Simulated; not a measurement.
Total energies of `CCC(Cl)CC(Cl)CC(Cl)CC(Cl)CC(Cl)CC(Cl)CC(C)Cl` from the program at PBE0-D4/def2-TZVP, gas phase (1 Eh = 27.2114 eV = 2625.5 kJ/mol). The reference geometry is relaxed at PBE-D4/def2-SVP.

```json
{"state": "charge 0 singlet", "geometry": "reference", "energy (Eh)": "-3845.95855"}
{"state": "charge 1 doublet", "geometry": "reference", "energy (Eh)": "-3845.61983"}
{"state": "charge -1 doublet", "geometry": "reference", "energy (Eh)": "-3845.91447"}
{"state": "free C atom (triplet)", "geometry": "–", "energy (Eh)": "-37.80537"}
{"state": "free Cl atom (doublet)", "geometry": "–", "energy (Eh)": "-459.99739"}
{"state": "free H atom (doublet)", "geometry": "–", "energy (Eh)": "-0.50104"}
```

Single mean-field runs in def2-TZVP are fitted with def2-universal-jkfit.

Question: Work out the vertical ionisation energy to the doublet.

Answer: E(charge 1 doublet) − E(charge 0 singlet) = -3845.61983 − (-3845.95855) = 0.33872 Eh = 9.22 eV. For comparison, −ε of the highest occupied level is 7.94 eV at this level, 1.28 eV less.

Question: Work out the vertical electron affinity, to the doublet.

Answer: E(charge 0 singlet) − E(charge -1 doublet) = -3845.95855 − (-3845.91447) = -0.04408 Eh = -1.20 eV; negative, so the extra electron isn't bound. The basis lacks diffuse functions, which makes affinities too small.

Question: Give the fundamental gap IE − EA, the Mulliken electronegativity (IE + EA)/2 and the hardness (IE − EA)/2.

Answer: From the values in Eh: IE − EA = 0.33872 − (-0.04408) = 0.38280 Eh = 10.42 eV; (IE + EA)/2 = 4.01 eV; (IE − EA)/2 = 5.21 eV. The HOMO–LUMO gap of the same run is 8.06 eV, 2.36 eV smaller than the fundamental gap.

Question: What is the binding energy per atom against free atoms?

Answer: Atoms: 16 × (-37.80537) + 7 × (-459.99739) + 27 × (-0.50104) = -3838.39573 Eh. Binding: -3838.39573 − (-3845.95855) = 7.56282 Eh = 205.79 eV, or 4.12 eV for each of 50 atoms (no zero-point energy, no counterpoise term).

At PBE0-D4/def2-TZVP the highest occupied level of the charge -1 doublet lies above zero (up to 2.30 eV). By energy differences it is unbound by 1.20 eV (vertical, against the charge 0 singlet, at PBE0-D4/def2-TZVP) and held by the finite basis.

Cost: 3 timed runs behind this (PBE0-D4/def2-TZVP single point; inputs of 50 atoms) needed 13 to 31 s of wall time each, on one NVIDIA H100 GPU, with 2 threads of AMD EPYC 7R13. Launch command: `dft run in.yaml --threads 2 --pin off --events-out ev --progress --plain --max-ram 32768MiB --backend cuda --devices 0, --max-vram 18GiB`. The hosts and some GPUs were shared with other jobs. The program was a development build.
